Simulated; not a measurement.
Rf, configuration [Rn] 5f14 6d2 7s1 7p1 (not the ground configuration). Calculated with a radial shooting solver on a logarithmic mesh with Libxc functionals: Dirac Kohn-Sham, PBEsol, spin-unpolarised, spherical densities, finite nucleus; open shells fill j = l - 1/2 first; Fermi nuclear charge, rms radius 5.95 fm (estimated from 0.836 A^(1/3) + 0.57 fm).

Radial electron density D(r) = 4 pi r^2 rho(r):

r (bohr)   D(r) (e/bohr)
0.0006781          29.33
0.0008021          35.83
0.0009489          43.51
0.001122           52.48
0.001328           62.82
0.001571           74.56
0.001858           87.62
0.002198           101.8
0.0026             116.7
0.003051           131.0
0.003609           145.5
0.00427            158.2
0.005051           168.1
0.005975           174.2
0.007068           175.5
0.008361           172.2
0.00989            165.3
0.0117             157.1
0.01384            151.2
0.01637            151.2
0.01937            159.4
0.02291            175.0
0.0271             193.1
0.03206            205.5
0.03792            205.5
0.04486            192.8
0.05307            176.3
0.06277            170.1
0.07426            181.4
0.08784            200.8
0.1031             206.7
0.1219             187.1
0.1442             154.6
0.1706             138.0
0.2019             147.2
0.2388             157.8
0.2825             141.3
0.3341             102.3
0.3953             69.76
0.4676             59.03
0.5531             59.05
0.6543             54.56
0.774              43.71
0.9156             32.26
1.083              23.22
1.281              16.15
1.516              10.42
1.793              6.165
2.121              3.512
2.509              2.114
2.968              1.415
3.483              1.010
4.12              0.6750
4.873             0.4003
5.765             0.2035
6.819            0.08784
8.067            0.03203
9.543           0.009604
11.29           0.002257
13.35          0.0003953

D(r) has 5 maxima, at r = 0.00679, 0.0350, 0.0990, 0.239, 0.540 bohr, and minima at 0.0151, 0.0613, 0.173, 0.491 bohr, inside which lie 2.16, 10.70, 30.41, 64.08 electrons.

The run behind this took 0.26 s of wall time on one thread (processor not recorded).
